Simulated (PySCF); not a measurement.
# Assigning NMR signals

Geometry (Å), atoms numbered from 1 in this order:
```xyz
23

C    -1.659    1.667    0.807
Si   -1.369   -0.125    0.251
C    -2.545   -0.672   -1.140
C    -1.360   -1.350    1.706
N     0.263   -0.156   -0.448
C     0.769   -0.618   -1.611
N     2.055   -0.425   -1.678
C     2.351    0.186   -0.495
Si    4.083    0.723   -0.034
N     1.291    0.357    0.259
H    -0.836    2.007    1.428
H    -2.575    1.758    1.383
H    -1.733    2.343   -0.040
H    -2.344   -1.691   -1.460
H    -2.466   -0.029   -2.012
H    -3.576   -0.637   -0.804
H    -2.289   -1.303    2.265
H    -1.230   -2.374    1.366
H    -0.547   -1.126    2.391
H     0.165   -1.080   -2.363
H     4.959   -0.451   -0.029
H     4.029    1.334    1.295
H     4.558    1.690   -1.028
```

PySCF calculation with σ from GIAO-PBE0/pcSseg-1 and GFN2-xTB structure; no solvent model, one conformer, non-relativistic, rapidly exchanging positions averaged.

Scale: $^{13}$C and $^{1}$H against TMS (reference shieldings calculated alike).

Q: Assign these signals to the numbered atoms. $^{13}$C{$^{1}$H} NMR (computed): δ 165.4 (C), 152.9 (CH), 0.1 (CH3).

A: 
```tsv
δ (ppm)	atoms	environment	reason
165.4	C8	substituted aromatic carbon next to a ring nitrogen	–
152.9	C6	aromatic CH between two ring heteroatoms	–
0.1	C1/C3/C4	methyl carbon bonded to Si	an electropositive neighbour leaves it electron-rich and shielded
```

Q: Assign these signals to the numbered atoms. $^{1}$H NMR (500 MHz, computed): δ 8.08 (s, 1H), 4.55 (s, 3H), 0.48 (s, 9H).

A: 
| δ (ppm) | atoms | environment | reason |
| --- | --- | --- | --- |
| 8.08 | H20 | hydrogen on an aromatic CH between two ring heteroatoms | it sits in the deshielding region of the aromatic ring current |
| 4.55 | H21/H22/H23 | hydrogen on a silicon bonded to C | – |
| 0.48 | H11/H12/H13/H14/H15/H16/H17/H18/H19 | hydrogen on a methyl carbon bonded to Si | an electropositive neighbour shields it, as in TMS itself |

Shifts are as computed. Against solution values, carbons near 30 ppm lie about +3 ppm off and those near 130 ppm about +5 ppm. Of 1211 compounds with measured shifts, 218 miss one by over three times the rms of a fit or turn the order of signals round; such compounds aren't used in these exercises. No couplings were computed; multiplicities are counted from neighbouring protons, with m where these are inequivalent, close in shift, in a saturated or five-membered ring or joined by F or P, and br s for small geminal =CH2 splittings.

Run time: the PBE0/pcSseg-1 NMR shielding run behind this (23 atoms in its input) took 2.9 min on one thread (processor not recorded).
